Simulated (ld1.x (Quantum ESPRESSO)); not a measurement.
# PBE ultrasoft dataset for N, non-relativistic all-electron reference.

nitrogen, ultrasoft, made with ld1.x (Quantum ESPRESSO) 7.5 (PBE, non-relativistic). Core [He], reference 2s2 2p3. Waves: 2s (bound): rcut 0.60, rcutus 0.70 bohr; 2s channel at -0.85 Ry: rcut 0.60, rcutus 0.70 bohr; 2p (bound): rcut 2.00, rcutus 2.25 bohr; 2p channel at 4.1 Ry: rcut 2.00, rcutus 2.25 bohr. Local part: all-electron potential smoothed inside 1.20 bohr (lloc = -2). Core correction: Bessel-smoothed model core, default radius (core density twice the valence density). Augmentation charge: PSQ, inside the norm-conserving radii.

All-electron outer shells of the reference configuration (PBE, non-relativistic, ld1.x):

```csv
shell,level (eV),outermost node (bohr),outermost maximum (bohr)
2s,-18.56,0.32,1.02
2p,-7.10,–,0.98
```

Results:

```json
{
 "Cutoffs needed": "70 Ry and 90 Ry (the cutoffs (Ry, on a coarse ladder) from which the occupation-weighted sum of valence levels, in a spherical-Bessel basis at the reference potential, stays within 10 and 1 mRy of its value at 400 Ry)",
 "Ghost test": "no extra level below or beside the all-electron valence levels (s, p, d, f tested) (spherical-Bessel basis up to 400 Ry, 20 bohr box)",
 "Largest excitation error": "+3487 meV (all-electron minus pseudo) for 2s1 2p0, out of 7 test configurations",
 "Lowest eigenvalue of the overlap operator": "0.63 (s channel)",
 "Density cutoff estimated by the generator": "475 Ry"
}
```

Generation and tests took about 1 s on one core of a shared server CPU.
